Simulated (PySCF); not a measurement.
## NMR parameters of (Me)3Zr-S-SiH3

(Me)3Zr-S-SiH3, C3H12SSiZr, point group C1.

Geometry (Å), atoms numbered from 1 in this order:
```xyz
18

Zr    0.103    0.506   -0.013
C     0.124    2.695   -0.292
C    -1.432    0.063    1.508
C    -0.496   -0.364   -1.950
S     2.348   -0.236    0.685
Si    1.642   -2.245    0.696
H     0.900    3.002   -1.016
H    -0.850    3.054   -0.673
H     0.324    3.222    0.659
H    -2.188   -0.646    1.124
H    -1.953    1.001    1.779
H    -1.010   -0.365    2.435
H     0.277   -1.014   -2.397
H    -0.697    0.458   -2.664
H    -1.422   -0.961   -1.855
H     0.182   -2.199    0.318
H     1.744   -2.866    2.047
H     2.347   -3.088   -0.312
```

GIAO calculations in PySCF 2.14.0 with density-fitted response routines on the PBE0-D3(BJ)/def2-SVP structure: isolated species, scalar relativity only through the core potential, equivalent atoms averaged; basis pcSseg-1 (def2-TZVP on Zr).

(1) Give the isotropic shieldings (ppm) with PBE0, wB97X-D.

(2) And the chemical shifts, against references computed in the same way?

(3) Which part of the shielding of S5 depends on the functional?

Results:

(1) 
```csv
atoms,environment,PBE0,wB97X-D
S5,"sulfur bonded to Si, Zr",464,483
Si6,"silicon bonded to S, 3 H",423.2,422.7
C2/C3/C4,"carbon bonded to Zr, 3 H",134.6,136.8
H16/H17/H18,hydrogen on a silicon bonded to S,26.33,26.57
H7/H8/H9/H10/H11/H12/H13/H14/H15,hydrogen on a carbon bonded to Zr,30.09,30.28
HOMO–LUMO gap (eV),–,5.94,9.54
```

(2) 
```json
{"atoms": "S5", "nucleus, reference": "33S, CS2", "PBE0": "31", "wB97X-D": "11"}
{"atoms": "Si6", "nucleus, reference": "29Si, TMS", "PBE0": "-71.2", "wB97X-D": "-69.8"}
{"atoms": "C2/C3/C4", "nucleus, reference": "13C, TMS", "PBE0": "49.8", "wB97X-D": "47.7"}
{"atoms": "H16/H17/H18", "nucleus, reference": "1H, TMS", "PBE0": "4.94", "wB97X-D": "4.81"}
{"atoms": "H7/H8/H9/H10/H11/H12/H13/H14/H15", "nucleus, reference": "1H, TMS", "PBE0": "1.18", "wB97X-D": "1.10"}
```

(3) Diamagnetic: PBE0 1062, wB97X-D 1063 ppm; paramagnetic: PBE0 -598, wB97X-D -580 ppm. The diamagnetic part, set mainly by inner electrons, hardly moves; the paramagnetic part goes with low-lying magnetically allowed excitations and carries the spread.

Zr is described by an effective core potential, so it has no shielding of its own here; spin–orbit effects on the atoms bonded to it, which can be large, are absent, and the values of these neighbours are rough.

Wall times with 18 atoms in the input: wB97X-D/pcSseg-1 Zr:def2-TZVP NMR shielding, 44 s; PBE0/pcSseg-1 Zr:def2-TZVP NMR shielding, 47 s. They ran on one thread of Arm Neoverse V1. This isn't a like-for-like benchmark. The hosts were shared, so the times are rough.
